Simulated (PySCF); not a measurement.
One of the candidates below gave these computed data.

All candidates are C4H9FO2S.

| technique | computed result |
| --- | --- |
| Rotational structure | rotational constants A, B, C: 2.342, 1.549, 1.500 GHz [GFN2-xTB] |
| Dipole | 3.67 D [B3LYP/def2-SVPD] |
| Polarisability | 77.1 au [B3LYP/def2-SVPD] |
| 1H NMR | chemical shifts (computed TMS as zero) by class: 2.70 (3 H), 1.79 (6 H) ppm [GIAO PBE0/pcSseg-1] |
| 13C NMR | chemical shifts (computed TMS as zero) by class: 115.0 (1 C), 40.0 (1 C), 21.4 (2 C) ppm [GIAO PBE0/pcSseg-1] |
| UV, first state | lowest singlet excitation: 7.34 eV (169 nm, f = 0.050) [TDDFT B3LYP/def2-SVPD] |
| NMR, other nuclei | isotropic shieldings of nuclei other than C and H, by class: 140 (2 O), 346 (1 F), 185 (1 S) ppm [GIAO PBE0/pcSseg-1] |

The electronic properties come from PySCF, for the isolated species, density fitting. Levels stand in brackets. Isolated species at its GFN2-xTB geometry (one conformer only). NMR classes are plain means over equivalent atoms (diastereotopic ones count apart unless rotation or inversion swaps them), as if these changed places fast.

Question: Which candidate is it?
A. `CCS(=O)(=O)CCF`
B. `CCS(=O)(=O)[C@@H](C)F`
C. `C[C@H](F)CS(C)(=O)=O`
D. `CC(C)(F)S(C)(=O)=O`

Answer: D. It is `CC(C)(F)S(C)(=O)=O`. Numbering: `[CH3:1][C:2]([CH3:3])([F:4])[S:5]([CH3:6])(=[O:7])=[O:8]`. 4 carbons fall into 3 classes; from least to most shielded: sp3 C–F carbon [C2] (115.0 ppm), S-methyl carbon [C6] (40.0 ppm), methyl carbon [C1/C3] (21.4 ppm, 2 C, up to 4.6 ppm apart in this geometry). Hydrogen classes from least to most shielded: 3 H on an S-methyl carbon, C6 (2.70 ppm, a mean of values up to 0.6 ppm apart in this geometry), 6 H on 2 methyl carbons, C1/C3 (1.79 ppm, a mean of values up to 1.0 ppm apart in this geometry). The other shieldings belong to: 140 ppm, sulfonyl oxygen [O7/O8]; 346 ppm, alkyl fluorine [F4]; 185 ppm, sulfonyl sulfur [S5]. The optimised geometry has point group C1 and is an asymmetric top.

The others, at the same levels:
- `C[C@H](F)CS(C)(=O)=O` fails: it has 4 carbon classes against 3; its computed 13C shifts are 90.4 (1 C), 68.4 (1 C), 48.9 (1 C), 22.5 (1 C) ppm, 1H shifts are 5.52 (1 H), 2.97 (1 H), 2.76 (3 H), 2.51 (1 H), 1.45 (3 H) ppm and rotational constant A is 3.104 GHz (against 2.342 GHz).
- `CCS(=O)(=O)CCF` fails: it has 4 carbon classes against 3; its computed 13C shifts are 79.6 (1 C), 60.7 (1 C), 58.1 (1 C), 4.6 (1 C) ppm, 1H shifts are 5.41 (2 H), 3.09 (2 H), 2.70 (2 H), 1.58 (3 H) ppm and rotational constant A is 4.170 GHz (against 2.342 GHz).
- `CCS(=O)(=O)[C@@H](C)F` fails: it has 4 carbon classes against 3; its computed 13C shifts are 110.2 (1 C), 51.9 (1 C), 14.1 (1 C), 4.6 (1 C) ppm, 1H shifts are 5.18 (1 H), 3.15 (1 H), 2.54 (1 H), 1.84 (3 H), 1.61 (3 H) ppm and rotational constant A is 2.814 GHz (against 2.342 GHz).

Each candidate is one conformer, not necessarily the lowest. The conformers computed, where there is a choice (atom-mapped SMILES and torsion angles):
- `[CH3:1][C:2]([CH3:3])([F:4])[S:5]([CH3:6])(=[O:7])=[O:8]`: C1–C2–S5–C6 161°
- `[CH3:1][C@H:2]([F:3])[CH2:4][S:5]([CH3:6])(=[O:7])=[O:8]`: C1–C2–C4–S5 -166°, C2–C4–S5–C6 -76°
- `[CH3:1][CH2:2][S:3](=[O:4])(=[O:5])[CH2:6][CH2:7][F:8]`: C1–C2–S3–O4 65°, C2–S3–C6–C7 180°, S3–C6–C7–F8 180°
- `[CH3:1][CH2:2][S:3](=[O:4])(=[O:5])[C@@H:6]([CH3:7])[F:8]`: C1–C2–S3–O4 64°, C2–S3–C6–C7 -158°

Wall times with 17 atoms in the input: PBE0/pcSseg-1 NMR shielding (4 runs), 27 to 52 s each; TDDFT B3LYP/def2-SVPD, 56 s; TDDFT PBE0/def2-SVPD (2 runs), 48 to 97 s each. They ran on one thread of Arm Neoverse N1 or Arm Neoverse V2 (where recorded). The times give a sense of scale, and aren't a controlled comparison. Some hosts were shared with other jobs.
